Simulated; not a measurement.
Ionisation ladder of fermium, from Fm44+ to Fm65+. Each ion is in the ground configuration listed by NIST, and IE = E(next ion) - E(this ion). All-electron calculation, non-relativistic Kohn-Sham, LDA (Slater exchange, Perdew-Wang correlation), spin-unpolarised, spherical densities, point nucleus; relativity is left out, which matters for an element this heavy. Program: a radial shooting solver on a logarithmic mesh with Libxc functionals.

Fm44+: configuration [Kr] 4d10 4f10; E (hartree) -30161.8890; IE, Delta-SCF (eV) 2254.6; -e(HOMO) (eV) 2215.0; HOMO 4f; <r> HOMO (bohr) 0.279; IE, NIST (eV) 2120; kind theory; error (eV) +134.6
Fm45+: configuration [Kr] 4d10 4f9; E (hartree) -30079.0325; IE, Delta-SCF (eV) 2334.6; -e(HOMO) (eV) 2294.5; HOMO 4f; <r> HOMO (bohr) 0.276; IE, NIST (eV) 2210; kind theory; error (eV) +124.6
Fm46+: configuration [Kr] 4d10 4f8; E (hartree) -29993.2364; IE, Delta-SCF (eV) 2415.6; -e(HOMO) (eV) 2375.0; HOMO 4f; <r> HOMO (bohr) 0.274; IE, NIST (eV) 2300; kind theory; error (eV) +115.6
Fm47+: configuration [Kr] 4d10 4f7; E (hartree) -29904.4640; IE, Delta-SCF (eV) 2497.6; -e(HOMO) (eV) 2456.5; HOMO 4f; <r> HOMO (bohr) 0.272; IE, NIST (eV) 2390; kind theory; error (eV) +107.6
Fm48+: configuration [Kr] 4d10 4f6; E (hartree) -29812.6784; IE, Delta-SCF (eV) 2580.6; -e(HOMO) (eV) 2538.9; HOMO 4f; <r> HOMO (bohr) 0.270; IE, NIST (eV) 2490; kind theory; error (eV) +90.6
Fm49+: configuration [Kr] 4d10 4f5; E (hartree) -29717.8435; IE, Delta-SCF (eV) 2664.6; -e(HOMO) (eV) 2622.4; HOMO 4f; <r> HOMO (bohr) 0.268; IE, NIST (eV) 2590; kind theory; error (eV) +74.6
Fm50+: configuration [Kr] 4d10 4f4; E (hartree) -29619.9231; IE, Delta-SCF (eV) 2749.5; -e(HOMO) (eV) 2706.9; HOMO 4f; <r> HOMO (bohr) 0.266; IE, NIST (eV) 2680; kind theory; error (eV) +69.5
Fm51+: configuration [Kr] 4d10 4f3; E (hartree) -29518.8814; IE, Delta-SCF (eV) 2835.4; -e(HOMO) (eV) 2792.3; HOMO 4f; <r> HOMO (bohr) 0.264; IE, NIST (eV) 2760; kind theory; error (eV) +75.4
Fm52+: configuration [Kr] 4d10 4f2; E (hartree) -29414.6829; IE, Delta-SCF (eV) 2922.2; -e(HOMO) (eV) 2878.7; HOMO 4f; <r> HOMO (bohr) 0.262; IE, NIST (eV) 2850; kind theory; error (eV) +72.2
Fm53+: configuration [Kr] 4d10 4f1; E (hartree) -29307.2925; IE, Delta-SCF (eV) 3010.1; -e(HOMO) (eV) 2966.0; HOMO 4f; <r> HOMO (bohr) 0.260; IE, NIST (eV) 2950; kind theory; error (eV) +60.1
Fm54+: configuration [Kr] 4d10; E (hartree) -29196.6752; IE, Delta-SCF (eV) 3416.1; -e(HOMO) (eV) 3376.1; HOMO 4d; <r> HOMO (bohr) 0.286; IE, NIST (eV) 3403; kind theory; error (eV) +13.1
Fm55+: configuration [Kr] 4d9; E (hartree) -29071.1343; IE, Delta-SCF (eV) 3496.5; -e(HOMO) (eV) 3456.2; HOMO 4d; <r> HOMO (bohr) 0.285; IE, NIST (eV) 3480; kind theory; error (eV) +16.5
Fm56+: configuration [Kr] 4d8; E (hartree) -28942.6390; IE, Delta-SCF (eV) 3577.5; -e(HOMO) (eV) 3536.9; HOMO 4d; <r> HOMO (bohr) 0.283; IE, NIST (eV) 3561; kind theory; error (eV) +16.5
Fm57+: configuration [Kr] 4d7; E (hartree) -28811.1688; IE, Delta-SCF (eV) 3659.0; -e(HOMO) (eV) 3618.1; HOMO 4d; <r> HOMO (bohr) 0.282; IE, NIST (eV) 3647; kind theory; error (eV) +12.0
Fm58+: configuration [Kr] 4d6; E (hartree) -28676.7037; IE, Delta-SCF (eV) 3741.0; -e(HOMO) (eV) 3699.9; HOMO 4d; <r> HOMO (bohr) 0.281; IE, NIST (eV) 3730; kind theory; error (eV) +11.0
Fm59+: configuration [Kr] 4d5; E (hartree) -28539.2240; IE, Delta-SCF (eV) 3823.6; -e(HOMO) (eV) 3782.2; HOMO 4d; <r> HOMO (bohr) 0.279; IE, NIST (eV) 3810; kind theory; error (eV) +13.6
Fm60+: configuration [Kr] 4d4; E (hartree) -28398.7102; IE, Delta-SCF (eV) 3906.7; -e(HOMO) (eV) 3865.0; HOMO 4d; <r> HOMO (bohr) 0.278; IE, NIST (eV) 3986; kind theory; error (eV) -79.3
Fm61+: configuration [Kr] 4d3; E (hartree) -28255.1429; IE, Delta-SCF (eV) 3990.3; -e(HOMO) (eV) 3948.4; HOMO 4d; <r> HOMO (bohr) 0.277; IE, NIST (eV) 4070; kind theory; error (eV) -79.7
Fm62+: configuration [Kr] 4d2; E (hartree) -28108.5036; IE, Delta-SCF (eV) 4074.4; -e(HOMO) (eV) 4032.2; HOMO 4d; <r> HOMO (bohr) 0.275; IE, NIST (eV) 4160; kind theory; error (eV) -85.6
Fm63+: configuration [Kr] 4d1; E (hartree) -27958.7738; IE, Delta-SCF (eV) 4158.9; -e(HOMO) (eV) 4116.6; HOMO 4d; <r> HOMO (bohr) 0.274; IE, NIST (eV) 4245; kind theory; error (eV) -86.1
Fm64+: configuration [Kr]; E (hartree) -27805.9359; IE, Delta-SCF (eV) 4476.5; -e(HOMO) (eV) 4436.1; HOMO 4p; <r> HOMO (bohr) 0.287; IE, NIST (eV) 4586; kind theory; error (eV) -109.5
Fm65+: configuration [Ar] 3d10 4s2 4p5; E (hartree) -27641.4282; IE, Delta-SCF (eV) 4557.4; -e(HOMO) (eV) 4516.9; HOMO 4p; <r> HOMO (bohr) 0.286; IE, NIST (eV) 4670; kind theory; error (eV) -112.6

Reference values: NIST Atomic Spectra Database (exp. = measured, semi-emp. = semi-empirical, theory = theoretical value adopted there). The ionisation energy per charge of the ion left behind rises most, in proportion, at Fm54+ ([Kr] 4d10), from 55.742 to 62.112 eV. Relativity is left out here, which matters for elements this heavy. Spin polarisation and multiplet splitting are left out, so open shells lie too high by an amount that depends on their filling.

Beside tabulated values, note that spin-unpolarised runs miss the spin-polarisation part of the exchange energy of open shells.

Timing: 23 timed runs behind this took 0.07 to 0.09 s of wall time each (median 0.08 s), on one thread (processor not recorded).
